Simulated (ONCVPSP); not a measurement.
**Logarithmic derivatives: uranium, ONCV**

ONCVPSP 4.0.1 input, shortened (lines: element, Z, core and valence counts, functional; n l f; lmax; l rc ep ncon nbas qcut; lloc lpopt rc5 dvloc0; l nproj debl; icmod fcfact rcfact), PBE, fully relativistic:

```
  U 92.00   13    5        4      upf
    1    0    2.00
    2    0    2.00
    2    1    6.00
    3    0    2.00
    3    1    6.00
    3    2   10.00
    4    0    2.00
    4    1    6.00
    4    2   10.00
    4    3   14.00
    5    0    2.00
    5    1    6.00
    5    2   10.00
    5    3    3.00
    6    0    2.00
    6    1    6.00
    6    2    1.00
    7    0    1.50
    3
    0    2.60    0.00    3    6    3.90
    1    2.70    0.00    4    8    4.60
    2    2.90    0.00    4    7    3.80
    3    1.70    0.00    5    9    9.50
    4    1    1.25    0.00
    0    2    2.60
    1    2    2.00
    2    2    1.60
    3    2    1.80
    3    5.50    1.75
```

Open shells are filled in proportion to 2j + 1.

The phase is arctan(r·R′/R) of the radial function R(r), unwrapped; energies in Ha, scanned from -3 to 5 Ha. A pole is an energy at which the radial function vanishes at the test radius. The pseudo phase is shifted by a multiple of π to meet the all-electron one at the reference energy, and phase errors are pseudo minus all-electron; the curves can meet again beyond the range given. Levels narrower than the energy grid can be missing from the lists of poles.

```
channel  radius (bohr)  reference energy (Ha)  poles, all-electron      poles, pseudo  unbroken range about the reference energy with phases within 0.05 rad  phase error 1 Ha above the reference energy (rad)
      s           2.64                  -1.86          -1.76, 2.13        -1.76, 2.05                                                              below 3.0                                             +0.000
   p3/2           2.74                  -0.88          -0.61, 3.07        -0.61, 3.13                                                              below 1.6                                             -0.001
   p1/2           2.74                  -0.88          -1.06, 2.46  -1.06, 2.27, 2.89                                                              below 2.4                                             -0.005
   d5/2           2.94                  -0.18           0.42, 3.67   0.42, 3.21, 4.30                                                              below 3.2                                             -0.000
   d3/2           2.94                  -0.18           0.35, 3.54   0.35, 3.27, 4.42                                                              below 3.4                                             -0.000
   f7/2           1.73                  -0.21                 0.65               0.65                                                        the whole range                                             +0.000
   f5/2           1.73                  -0.21                 0.57               0.57                                                        the whole range                                             +0.000
```

Note: ghosts flagged at negative energy: s at -50.4 eV; GHOST(+) flagged for p3/2 at 43.5 eV, d5/2 at 91.8 eV, d3/2 at 109.0 eV. A true bound ghost makes a file unfit for plane-wave use.

Phases in the d5/2 channel:

| E (Ha) | all-electron | pseudo |
| --- | --- | --- |
| -2.98 | 1.399 | 1.399 |
| -2.76 | 1.390 | 1.390 |
| -2.54 | 1.380 | 1.379 |
| -2.32 | 1.367 | 1.367 |
| -2.10 | 1.352 | 1.352 |
| -1.88 | 1.333 | 1.333 |
| -1.66 | 1.309 | 1.308 |
| -1.44 | 1.276 | 1.275 |
| -1.22 | 1.228 | 1.228 |
| -1.00 | 1.152 | 1.151 |
| -0.78 | 1.008 | 1.008 |
| -0.56 | 0.653 | 0.653 |
| -0.34 | -0.334 | -0.334 |
| -0.12 | -1.123 | -1.123 |
| 0.10 | -1.396 | -1.396 |
| 0.32 | -1.527 | -1.527 |
| 0.54 | -1.614 | -1.614 |
| 0.76 | -1.690 | -1.691 |
| 0.98 | -1.778 | -1.778 |
| 1.20 | -1.909 | -1.910 |
| 1.42 | -2.188 | -2.188 |
| 1.64 | -2.999 | -3.002 |
| 1.86 | -3.982 | -3.989 |
| 2.08 | -4.329 | -4.336 |
| 2.30 | -4.471 | -4.479 |
| 2.52 | -4.548 | -4.558 |
| 2.74 | -4.598 | -4.612 |
| 2.96 | -4.634 | -4.656 |
| 3.18 | -4.662 | -4.704 |
| 3.40 | -4.686 | -4.820 |
| 3.62 | -4.707 | -7.616 |
| 3.84 | -4.728 | -7.784 |
| 4.06 | -4.748 | -7.825 |
| 4.28 | -4.770 | -7.852 |
| 4.50 | -4.795 | -7.873 |
| 4.72 | -4.827 | -7.894 |
| 4.94 | -4.871 | -7.916 |

The phases are scanned on a grid, which can step over a narrow ghost, so a range of agreement may be shorter than given.

Cost: the ONCVPSP run behind this needed 13 s of wall time on one thread (processor not recorded).
